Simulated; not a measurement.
A set of 12 reactions (ligand exchange), with CCSD(T)/CBS values in kJ/mol:

```json
{"reaction": "`O[SiH](Cl)[Si](O)(Cl)Cl` + `[NH2][GeH2][OH]` → `[OH][GeH2][NH][SiH](O)Cl` + `O[SiH](Cl)Cl`", "ΔE": "-110.5"}
{"reaction": "`O[Si]([SiH3])(Cl)Br` + `O[SiH2]N[SiH3]` → `[SiH3]N[SiH2]O[SiH3]` + `O[SiH](Cl)Br`", "ΔE": "-104.4"}
{"reaction": "`[CH3][Zn][CH2]F` + PH₃ → `[CH3][Zn][PH2]` + `CF`", "ΔE": "-91.5"}
{"reaction": "`CC[SiH2][SiH2]F` + `O[SiH2][SiH3]` → `F[SiH2]O[SiH2][SiH3]` + `CC[SiH3]`", "ΔE": "-141.2"}
{"reaction": "`C=C[SiH2][SiH3]` + `N[SiH](Cl)Cl` → `C=C[SiH2]N[SiH](Cl)Cl` + SiH₄", "ΔE": "-63.2"}
{"reaction": "`Cl[SiH2]Br` + `N[Si](Cl)(Cl)Cl` → `Cl[SiH2]N[Si](Cl)(Cl)Cl` + HBr", "ΔE": "25.8"}
{"reaction": "`C#C[SiH2]CN` + CH₃NH₂ → `CN[SiH2]CN` + `C#C`", "ΔE": "-7.9"}
{"reaction": "`Cl[BH][SbH2]` + `C=C=N` → `C=C=[N][SbH2]` + `BCl`", "ΔE": "3.1"}
{"reaction": "`F/C=N/[SiH2]F` + `N[SiH](F)F` → `F[SiH2]N[SiH](F)F` + `N=CF`", "ΔE": "-11.1"}
{"reaction": "`[SiH3][NH][SnH2][SiH3]` + `O[SiH](O)S` → `O[SiH](O)S[SiH3]` + `[SiH3][NH][SnH3]`", "ΔE": "-32.1"}
{"reaction": "`B[Se]CC` + `O[Si](O)(O)O` → `BO[Si](O)(O)O` + `CC[SeH]`", "ΔE": "-26.1"}
{"reaction": "`OB[O][SnH3]` + `[NH2][AlH2]` → `OB[NH][AlH2]` + `[OH][SnH3]`", "ΔE": "51.9"}
```

Gas-phase electronic energies from the program, PBE0-D4/def2-TZVP geometries. CCSD(T)/CBS adds triple-zeta CCSD(T) − MP2 to the extrapolated MP2 energy (def2 sets, frozen cores). This one scheme is used for every species. Functionals use def2-TZVPP. B3LYP here is the variant with VWN-RPA as its local correlation; programs differ in this. Elements past krypton have def2 core potentials. For Br, Ge, Sb, Se, Sn outer-core shells are correlated without core-valence functions, which leaves a few kJ/mol of doubt a bond. Scalar relativity is left out up to krypton. Each species was taken in one conformer, which may not be the lowest.

Problem. Give the mean, mean absolute and largest difference (level minus CCSD(T)/CBS, kJ/mol) for: PBE-D4, PBE0-D4, B3LYP-D4, ωB97X-V, B2PLYP, PBE, B3LYP, HF/def2-TZVPP, MP2/def2-TZVPP, SCS-MP2/def2-TZVPP, CCSD(T)/def2-TZVPP, HF/def2-QZVPP, HF/CBS(def2), CCSD/CBS(def2). (Best estimate.)

Solution. Computed: 
```tsv
level	mean	mean absolute	largest
PBE-D4	10.7	11.6	28.1
PBE0-D4	6.5	7.6	18.0
B3LYP-D4	-0.2	3.6	-9.9
ωB97X-V	0.5	3.2	-8.1
B2PLYP	-0.5	3.7	-8.0
PBE	12.7	13.6	29.7
B3LYP	2.8	5.8	13.5
HF/def2-TZVPP	-9.0	12.2	-27.6
MP2/def2-TZVPP	-3.5	4.7	-9.1
SCS-MP2/def2-TZVPP	-4.9	6.4	-11.7
CCSD(T)/def2-TZVPP	-1.2	2.2	-5.9
HF/def2-QZVPP	-10.1	13.1	-30.7
HF/CBS(def2)	-10.2	13.3	-31.1
CCSD/CBS(def2)	-0.9	1.4	-4.0
```

The largest T1 diagnostic in the set is 0.015, for `C=C=[N][SbH2]` (customary mark 0.02).

CCSD(T)/CBS is a level of theory with its own doubt, and the functionals carry their triple-zeta basis error, so these figures describe this set and don't rank the functionals.

Wall times of runs on species here (2 to 15 atoms): PBE-D4/def2-TZVPP single point (48 runs), 0.4 to 11 s each on 2 to 4 threads, plus one NVIDIA H100 GPU for 5 of the runs; B3LYP-D4/def2-TZVPP single point (48 runs), 0.45 to 15 s each on 2 to 4 threads, plus one NVIDIA H100 GPU for 5 of the runs; wB97X-V/def2-TZVPP single point (48 runs), 0.85 to 22 s each on 2 to 4 threads, plus one NVIDIA H100 GPU for 5 of the runs; MP2/def2-QZVPP single point (33 runs), 3.4 to 58 s each on 2 to 4 threads, plus one NVIDIA H100 GPU for 5 of the runs; PBE0-D4/def2-TZVP relaxation (48 runs), 2 s to 4.9 min each on 2 to 4 threads, plus one NVIDIA H100 GPU for 5 of the runs; PBE0-D4/def2-TZVP vibrational analysis (33 runs), 3.1 s to 4.7 min each on 2 to 4 threads. They ran on various AMD EPYC, Arm Neoverse and Intel Xeon processors (where recorded). Some hosts and some GPUs were shared, and the program was a development build.
